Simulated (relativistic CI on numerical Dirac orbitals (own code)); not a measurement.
Radial parameters of Ds90+

Calculated at this level of theory: Dirac-Coulomb-Breit CI, separate exchange-only KLI orbitals for each configuration, model QED, unscaled Slater integrals (own radial code, finite nucleus).

Slater integrals F^k, G^k are unscaled and averaged over j, outside the closed core [Ne]; ζ comes from projecting the Hamiltonian with its Breit term on Σ l·s of the shell.

- 3s2.3p6.3d2: F^2(3d,3d) = 993740, F^4(3d,3d) = 642110, ζ(3d) = 1.5355e+06 cm⁻¹; <r>(3d) = 0.1027, <r^2>(3d) = 0.01221 (bohr units).
- 3s2.3p5.3d3: ζ(3p) = 1.3994e+07, F^2(3d,3d) = 993220, F^4(3d,3d) = 641760, F^2(3p,3d) = 867700, G^1(3p,3d) = 922120, G^3(3p,3d) = 612250, ζ(3d) = 1.5292e+06 cm⁻¹; <r>(3p) = 0.1109, <r^2>(3p) = 0.01448, <r>(3d) = 0.1028, <r^2>(3d) = 0.01222 (bohr units).
- 3s.3p6.3d3: F^2(3d,3d) = 993210, F^4(3d,3d) = 641740, G^2(3s,3d) = 787270, ζ(3d) = 1.5348e+06 cm⁻¹; <r>(3s) = 0.1059, <r^2>(3s) = 0.01299, <r>(3d) = 0.1028, <r^2>(3d) = 0.01223 (bohr units).

(1) Give the Racah parameters of the d shell in 3s2.3p6.3d2.

Averages of the first 10 configurations, taken without configuration mixing, which lowers the lowest level and can move excited configurations by several eV; other configurations of the list can lie among them:

| Configuration | Parity | States | Average energy above the lowest level (eV) |
| --- | --- | --- | --- |
| 3s2.3p6.3d2 | even | 45 | 581.8 |
| 3s2.3p5.3d3 | odd | 720 | 2217.5 |
| 3s.3p6.3d3 | even | 240 | 4375.7 |
| 3s2.3p6.3d.4s | even | 20 | 5252.8 |
| 3s2.3p6.3d.4p | odd | 60 | 6089.7 |
| 3s2.3p6.3d.4d | even | 100 | 6748.4 |
| 3s2.3p5.3d2.4s | odd | 540 | 6874.0 |
| 3s2.3p6.3d.4f | odd | 140 | 7044.7 |
| 3s2.3p6.4s2 | even | 1 | 9984.1 |
| 3s2.3p5.3d2.4p | even | 1620 | 7711.6 |

Results:

(1) B = F²/49 − 5F⁴/441 = 13000 cm⁻¹ and C = 35F⁴/441 = 50961 cm⁻¹.

The run behind this took 1.2 s of wall time on one thread of Intel Xeon Platinum 8259CL (Skylake/Cascade Lake). The host was shared, so the time is rough.
